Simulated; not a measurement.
Results of a calculation; reference values are marked as such.
Gd II, configuration [Xe] 4f7 5d1 6s1. Level of theory: scalar-relativistic Kohn-Sham, r2SCAN, spin-polarised, spherical densities, finite nucleus; open shells are filled with parallel spins first (spin-orbit coupling, left out, can overturn this in heavy ions); meta-GGA in the generalised Kohn-Sham scheme; Fermi nuclear charge, rms radius 5.1569 fm (a radial shooting solver on a logarithmic mesh with Libxc functionals).

Unscreened Slater integrals over Kohn-Sham orbitals (eV). They are taken over the spin-up orbitals. Empty in this configuration: 6p.

F0(5d,5d): 9.8423
F2(5d,5d): 4.9532
F4(5d,5d): 3.2116
F0(5d,6s): 7.7199
G2(5d,6s): 2.4520
F0(5d,4f): 12.875
F2(5d,4f): 3.0441
F4(5d,4f): 1.4678
G1(5d,4f): 1.4702
G3(5d,4f): 1.1562
G5(5d,4f): 0.87231
F0(5d,5p): 11.819
F2(5d,5p): 5.3774
G1(5d,5p): 6.1289
G3(5d,5p): 3.7438
F0(5d,6p): 6.6233
F2(5d,6p): 2.5231
G1(5d,6p): 1.6530
G3(5d,6p): 1.2333
F0(6s,6s): 6.8039
F0(6s,4f): 8.8213
G3(6s,4f): 0.31740
F0(6s,5p): 8.4069
G1(6s,5p): 0.65062
F0(6s,6p): 6.0779
G1(6s,6p): 3.8679
F0(4f,4f): 29.909
F2(4f,4f): 14.085
F4(4f,4f): 8.8128
F6(4f,4f): 6.3334
F0(4f,5p): 19.015
F2(4f,5p): 6.6030
G2(4f,5p): 3.4714
G4(4f,5p): 2.6723
F0(4f,6p): 7.3435
F2(4f,6p): 0.88880
G2(4f,6p): 0.23701
G4(4f,6p): 0.21275
F0(5p,5p): 15.859
F2(5p,5p): 8.5219
F0(5p,6p): 7.0526
F2(5p,6p): 1.6210
G0(5p,6p): 0.31977
G2(5p,6p): 0.42451
F0(6p,6p): 5.5863
F2(6p,6p): 3.0707

Derived for the open shells (J is the average intra-shell exchange parameter used in DFT+U). 4f: F4/F2 = 0.626, F6/F2 = 0.450, J = (286 F2 + 195 F4 + 250 F6)/6435 = 1.139 eV. 5d: Racah B = F2/49 - 5 F4/441 = 0.06467 eV, C = 35 F4/441 = 0.2549 eV, C/B = 3.94, F4/F2 = 0.648, J = (F2 + F4)/14 = 0.5832 eV.

The calculation behind this took 0.34 s of wall time on one thread (processor not recorded).
